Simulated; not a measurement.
Q: Species: a nucleus of charge 85.8 with 83 electrons. Configuration: [Hg] 6p3. Calculated with a radial shooting solver on a logarithmic mesh with Libxc functionals: Dirac Kohn-Sham, PBE, spin-unpolarised, spherical densities, point nucleus; open shells are shared between the two j in proportion to 2j + 1. Some entries of the table are withheld. Estimate them.

orbital  occ.  eigenvalue (eV)  <r^2> (bohr^2)
1s1/2       2        -97941.03       0.0003168
2s1/2       2        -17824.56        0.004723
2p1/2       2        -17144.36        0.003300
2p3/2       4        -14423.40        0.004476
3s1/2       2        -4387.988         0.03056
3p1/2       2        -4080.569         0.02766
3p3/2       4        -3465.523         0.03391
3d3/2       4        -2968.235         0.02569
3d5/2       6        -2839.415         0.02737
4s1/2       2        -1065.493          0.1446
4p1/2       2        -930.2908             (1)
4p3/2       4        -775.8911             (2)
4d3/2       4        -557.6289          0.1790
4d5/2       6        -528.8700          0.1889
4f5/2       6        -244.0886          0.1957
4f7/2       8        -237.1587          0.2012
5s1/2       2        -226.5851          0.6689
5p1/2       2        -177.7854          0.7483
5p3/2       4        -145.6503          0.9101
5d3/2       4         -75.8587             (3)
5d5/2       6         -71.5023             (4)
6s1/2       2         -47.9547           3.606
6p1/2       1         -35.5386           4.671
6p3/2       2         -30.9227           5.716

A: 
(1) 4p1/2 <r^2> (bohr^2): 0.1457
(2) 4p3/2 <r^2> (bohr^2): 0.1754
(3) 5d3/2 <r^2> (bohr^2): 1.285
(4) 5d5/2 <r^2> (bohr^2): 1.368

The calculation behind this took 0.25 s (wall time) on one thread (processor not recorded).
